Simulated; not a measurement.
(EtBe-mu-H)2 (C₄H₁₂Be₂), relaxed as a singlet with RKS PBE-D4/def2-SVP, starting from the GFN2-xTB geometry. Force threshold 0.02 eV/Å.

Another isomer (singlet) lies 1.01 eV lower at PBE0-D4/def2-TZVP; other spin states weren't run for this one.

Start:

```tsv
atom	x (Å)	y (Å)	z (Å)
Be1	-1.309	0.874	0.525
Be2	-0.295	1.133	-1.202
C3	-1.638	0.100	2.054
C4	-0.483	-0.919	2.042
C5	0.952	0.741	-2.355
C6	1.577	-0.431	-1.575
H7	-1.562	0.447	-0.866
H8	-0.241	1.810	0.109
H9	-1.549	0.661	2.988
H10	-2.559	-0.474	2.180
H11	0.485	-0.421	2.023
H12	-0.508	-1.558	2.927
H13	-0.534	-1.567	1.168
H14	1.759	1.448	-2.556
H15	0.688	0.355	-3.341
H16	1.947	-0.109	-0.603
H17	2.417	-0.867	-2.119
H18	0.851	-1.224	-1.401
```

Problem. Estimate the energy that the relaxation releases and the steps that it takes.

Solution. 38.6 kJ/mol, in 15 steps; 8 s on 4 threads of AMD EPYC 9R45 on a shared host. No frequencies were taken in this run, so the end may be a saddle point.

Problem. Does the start keep its bonding?

Solution. By distances, no bond broke or formed. The bond that changes most is Be1–C3, from 1.75 to 1.70 Å (atoms count from 1).

Problem. Predict the relaxed structure.

Solution. 
Cartesian coordinates in Å:
```
Be -0.912 0.377 0.699
Be 0.102 0.620 -1.033
C -1.744 0.149 2.162
C -1.166 -0.983 3.040
C 0.971 0.800 -2.480
C 2.133 -0.206 -2.641
H -1.069 -0.215 -0.656
H 0.265 1.204 0.324
H -1.743 1.098 2.747
H -2.819 -0.063 1.956
H -0.107 -0.796 3.320
H -1.726 -1.113 3.992
H -1.190 -1.966 2.523
H 1.376 1.837 -2.551
H 0.281 0.699 -3.350
H 2.882 -0.113 -1.826
H 2.687 -0.070 -3.596
H 1.778 -1.259 -2.630
```
Bond lengths (bridged metal pairs left out): 2 × Be–C 1.70 Å; 2 × C–C 1.55 Å; 10 × C–H 1.11 Å; 4 × Be–H 1.49 Å.
